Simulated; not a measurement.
All-electron atom: Cm2+ in [Hg] 5f8 6p5 7p1 (not the ground configuration). Calculated with a radial shooting solver on a logarithmic mesh with Libxc functionals: scalar-relativistic Kohn-Sham, B86b exchange with PBE correlation, spin-unpolarised, spherical densities, finite nucleus; Fermi nuclear charge, rms radius 5.8153 fm.

Unscreened Slater integrals over Kohn-Sham orbitals (cm^-1). Empty in this configuration: 7s.

| integral | value |
|---|---|
| F0(7p,7p) | 47047 |
| F2(7p,7p) | 26238 |
| F0(7p,5f) | 60110 |
| F2(7p,5f) | 11398 |
| G2(7p,5f) | 3082.6 |
| G4(7p,5f) | 2778.9 |
| F0(7p,6p) | 58478 |
| F2(7p,6p) | 15312 |
| G0(7p,6p) | 2751.6 |
| G2(7p,6p) | 3866.6 |
| F0(7p,6s) | 59700 |
| G1(7p,6s) | 5060.5 |
| F0(7p,7s) | 51973 |
| G1(7p,7s) | 29480 |
| F0(5f,5f) | 162900 |
| F2(5f,5f) | 80095 |
| F4(5f,5f) | 51957 |
| F6(5f,5f) | 38017 |
| F0(5f,6p) | 132300 |
| F2(5f,6p) | 59322 |
| G2(5f,6p) | 40371 |
| G4(5f,6p) | 29571 |
| F0(5f,6s) | 152130 |
| G3(5f,6s) | 48752 |
| F0(5f,7s) | 75550 |
| G3(5f,7s) | 5180.9 |
| F0(6p,6p) | 118340 |
| F2(6p,6p) | 64860 |
| F0(6p,6s) | 129470 |
| G1(6p,6s) | 80108 |
| F0(6p,7s) | 72876 |
| G1(6p,7s) | 8081.0 |
| F0(6s,6s) | 146220 |
| F0(6s,7s) | 74847 |
| G0(6s,7s) | 3383.5 |
| F0(7s,7s) | 60322 |

Derived for the open shells (J is the average intra-shell exchange parameter used in DFT+U). 5f: F4/F2 = 0.649, F6/F2 = 0.475, J = (286 F2 + 195 F4 + 250 F6)/6435 = 6611 cm^-1. 6p: J = F2/5 = 12970 cm^-1. 7p: J = F2/5 = 5248 cm^-1.

The calculation behind this needed 0.22 s of wall time on one thread (processor not recorded).
